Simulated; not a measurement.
Ag3+, 44 electrons, occupied as [Kr] 4d8 (the NIST ground configuration). Method: non-relativistic Kohn-Sham, r2SCAN, spin-polarised, spherical densities, point nucleus; open shells are filled with parallel spins first (spin-orbit coupling, left out, can overturn this in heavy ions); meta-GGA in the generalised Kohn-Sham scheme; relativity is left out, which matters for an element this heavy; computed with a radial shooting solver on a logarithmic mesh with Libxc functionals.

Local quantities along the radius. ELF = 1/(1 + alpha^2) is the electron localisation function; alpha = (tau - tau_W)/tau_unif compares the Pauli kinetic energy density with that of the uniform gas (summed over spins); -r V(r) is the screened charge that the Kohn-Sham potential of spin up presents (atomic units).

r (bohr)    ELF    alpha  -r V(r)
0.001881  1.000  0.02095    46.63
0.002488  0.999  0.02262    46.49
0.003292  0.999  0.02504    46.32
0.004356  0.999  0.02867    46.09
0.00581   0.999  0.03450    45.77
0.007688  0.998  0.04384    45.36
0.01017   0.996  0.06022    44.83
0.01346   0.992  0.09147    44.15
0.01795   0.975   0.1603    43.26
0.02375   0.908   0.3180    42.18
0.03143   0.677   0.6903    40.76
0.04191   0.364    1.322    38.93
0.05546   0.339    1.397    36.95
0.07338   0.581   0.8495    34.67
0.09709   0.750   0.5771    31.95
0.1295    0.646   0.7410    28.73
0.1713    0.339    1.395    25.26
0.2267    0.431    1.149    21.79
0.2999    0.732   0.6057    18.36
0.4001    0.722   0.6208    14.90
0.5293    0.256    1.706    11.68
0.7004    0.331    1.421    9.266
0.9267    0.760   0.5621    7.211
1.236     0.711   0.6373    5.471
1.635     0.419    1.178    4.353
2.164     0.113    2.805    3.612
2.886     0.013    8.873    3.370
3.818     0.001    43.16    3.162
5.052     0.000    423.4    3.039

On this mesh the ELF has minima near r = 0.048, 0.20, 0.61 bohr, which separate the shells, and maxima near 0.097 (0.75), 0.35 (0.77), 1.1 (0.77).

Self-consistent cycle (total energy in hartree, residual of the potential): 1: -5190.468476, 8e+00; 2: -5195.825820, 4e+00; 3: -5197.647811, 7e-01; 4: -5197.643813, 4e-01; 5: -5197.661494, 4e-03; 6: -5197.661502, 2e-03; 7: -5197.661503, 1e-03; 8: -5197.661504, 2e-05; 9: -5197.661504, 1e-05; 10: -5197.661504, 1e-06.

The run behind this took 0.28 s on one thread of Intel Xeon Platinum 8259CL. The host was shared, so the time is rough.
